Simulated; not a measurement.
IrC6⁻, relaxed as a singlet with RKS r2SCAN-D4/def2-SVPD, starting from the GFN2-xTB geometry. Force threshold 0.02 eV/Å.

In the def2 sets Ir takes a core potential; there is no spin–orbit coupling. The restricted singlet is unstable towards broken spin symmetry in Hartree–Fock (as tested in another run); at r2SCAN-D4/def2-SVPD this wasn't settled. Another isomer (singlet) lies 1.48 eV lower at PBE0-D4/def2-TZVPD; other spin states weren't run for this one.

Start:

```xyz
7

Ir   -1.5745    0.8116   -1.8901
C    -0.7322   -0.9827    0.7983
C    -0.9794   -0.2232   -0.2774
C     0.0943    0.6830   -0.7873
C     0.4891   -0.8860    1.3643
C     1.2672    0.6966   -0.1429
C     1.4355   -0.0993    0.9351
```

```
         step  energy (eV)  largest force component (eV/Å)  SCF passes
            1   -9046.7525                           3.573          50
            2   -9047.0555                           0.804          33
            3   -9047.0766                           0.404          27
            4   -9047.1023                           0.711          40
 5 (rejected)   -9046.8153                           1.774          39
            6   -9047.1121                           0.240          31
 7 (rejected)   -9047.0866                           0.608          33
            8   -9047.1207                           0.224          30
            9   -9047.1230                           0.190          28
           10   -9047.1290                           0.187          31
           11   -9047.1311                           0.171          28
           12   -9047.1437                           0.487          33
           13   -9047.1534                           0.599          34
           14   -9047.1705                           0.484          30
           15   -9047.1805                           0.338          31
           16   -9047.1811                           0.369          26
           17   -9047.1827                           0.273          31
18 (rejected)   -9047.1770                           0.279          29
           19   -9047.1851                           0.059          27
           20   -9047.1853                           0.029          28
           21   -9047.1856                           0.028          26
22 (rejected)   -9047.1855                           0.054          28
           23   -9047.1857                           0.013          29
```

Force components are those of the run's own axes.

End:

```xyz
7

Ir   -1.497    0.700   -1.822
C    -0.811   -1.012    0.829
C    -0.986   -0.175   -0.234
C     0.101    0.766   -0.828
C     0.464   -0.832    1.164
C     1.203    0.629   -0.116
C     1.526   -0.076    1.007
```

By distances, no bond broke or formed. The bond that changes most is Ir1–C3, from 2.01 to 1.88 Å (atoms count from 1).

No frequencies were taken in this run, so the end may be a saddle point.

It took 59 s on 4 threads of Arm Neoverse V1 on a shared host.
